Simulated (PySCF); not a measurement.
C4H9O2S (SMILES O=S1(=[OH+])CCCC1), charge +1, singlet, geometry from GFN2-xTB. Base run: DF-BLYP/6-31G* in PySCF.

Input for PySCF:
```python
from pyscf import gto, scf, dft

mol = gto.Mole()
mol.atom = '''
    O     1.51152948    0.46643886   -1.24309723
    S     0.62912650    0.24409693   -0.15893908
    O     1.27185554    0.70569780    1.20618995
    C    -0.98062429    1.07394080   -0.20980790
    C    -1.93264431   -0.10768255   -0.28481530
    C    -1.34456367   -1.23699743    0.57124462
    C     0.08377631   -1.46043585    0.11289643
    H     2.18642629    1.01690896    1.19639492
    H    -1.01882340    1.73861810   -1.06683965
    H    -1.07813283    1.63362773    0.71664594
    H    -2.03764828   -0.44275329   -1.31783511
    H    -2.92128192    0.16891887    0.08009021
    H    -1.35807917   -0.95174420    1.62418067
    H    -1.93697440   -2.14443754    0.45965375
    H     0.72363159   -1.93507359    0.84927960
    H     0.15211376   -1.97965890   -0.84039368
'''
mol.basis = '6-31g*'
mol.charge = 1
mol.verbose = 4
mol.build()

mf = dft.RKS(mol)
mf.xc = 'blyp'
mf = mf.density_fit(auxbasis='def2-universal-jkfit')
mf.kernel()
```

The job was repeated with other settings on one machine. Differences are taken from the largest basis of the Pople family in the series, which isn't the basis-set limit (6-311+G(2d,p): -706.162133 Eh). The cheapest run took about 12 core-seconds (a rough figure).

```json
[
 {"setting": "STO-3G", "basis functions": "48", "cost, times the cheapest (rough)": "1", "difference in total energy (mEh)": "8703.11"},
 {"setting": "3-21G", "basis functions": "85", "cost, times the cheapest (rough)": "2", "difference in total energy (mEh)": "3929.28"},
 {"setting": "6-31G*", "basis functions": "120", "cost, times the cheapest (rough)": "4", "difference in total energy (mEh)": "169.96"},
 {"setting": "6-311+G(2d,p)", "basis functions": "251", "cost, times the cheapest (rough)": "8", "difference in total energy (mEh)": "reference"}
]
```

Times come from a shared machine, hold the start-up and are rough. Total energies converge more slowly with the basis than energy differences do.
